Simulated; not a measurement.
`FCC1=CC1` + `NB(N)O` → `NB(O)NCF` + `C1=CC1`  (substitution at a C–C bond)

Computed with an electronic-structure code on PBE0-D4/def2-TZVP structures; ΔE is electronic, products minus reactants. CBS: MP2 limit from def2 TZ/QZ plus the TZ coupled-cluster correction, frozen cores. This one scheme is used for every species. Functionals use def2-TZVPP. One conformer a species, not always the lowest.

| level | ΔE (kJ/mol) | difference from CCSD(T)/CBS |
| --- | --- | --- |
| BLYP-D4 | 10.2 | -2.3 |
| r2SCANh-D4 | 13.5 | 1.0 |
| r2SCAN0-D4 | 14.2 | 1.7 |
| PBE-QIDH | 14.5 | 2.0 |
| BLYP | 13.3 | 0.8 |
| r2SCAN | 13.4 | 0.9 |
| PBE0 | 15.5 | 3.0 |
| r2SCAN0 | 14.6 | 2.1 |
| LC-ωPBE | 14.6 | 2.1 |
| HF/def2-SVP | 6.0 | -6.5 |
| MP2/def2-SVP | 3.4 | -9.1 |
| CCSD(T)/def2-SVP | -0.2 | -12.7 |
| MP2/def2-TZVPP | 13.2 | 0.7 |
| SCS-MP2/def2-QZVPP | 14.3 | 1.8 |
| HF/CBS(def2) | 17.0 | 4.5 |
| MP2/CBS(def2) | 15.9 | 3.4 |
| CCSD(T)/CBS | 12.5 | 0 |

Largest T1 diagnostic among the species: 0.011.

Leaving LDA and LC-ωPBE aside and taking each functional with its dispersion term where it has one, the values, not all of them listed here, spread over 4.4 kJ/mol, from BLYP-D4 to B97M-V. LDA lies −3.7 kJ/mol from PBE without D4. In def2-TZVPP, CCSD(T) changes the Hartree–Fock value by −6.4 kJ/mol (the triples alone add −1.6 kJ/mol) and MP2 changes it by −3.0 kJ/mol. At CCSD(T), def2-SVP lies −12.7 kJ/mol from the extrapolated value and def2-TZVPP −2.7 kJ/mol.

CCSD(T)/CBS has its own doubt, a few kJ/mol and more with outer-core shells, so smaller differences from it don't rank the levels.

Wall times of runs on species here (7 to 12 atoms): LC-wPBE/def2-TZVPP single point (3 runs), 0.35 to 2.8 s each; r2SCANh-D4/def2-TZVPP single point (4 runs), 0.5 to 4.8 s each; MP2/def2-QZVPP single point (3 runs), 17 to 27 s each; PBE0-D4/def2-TZVP vibrational analysis (4 runs), 9.5 s to 2.4 min each. They ran on 2 to 4 threads of various AMD EPYC, Arm Neoverse and Intel Xeon processors (where recorded). Some hosts were shared, so the times are rough. The program was a development build.
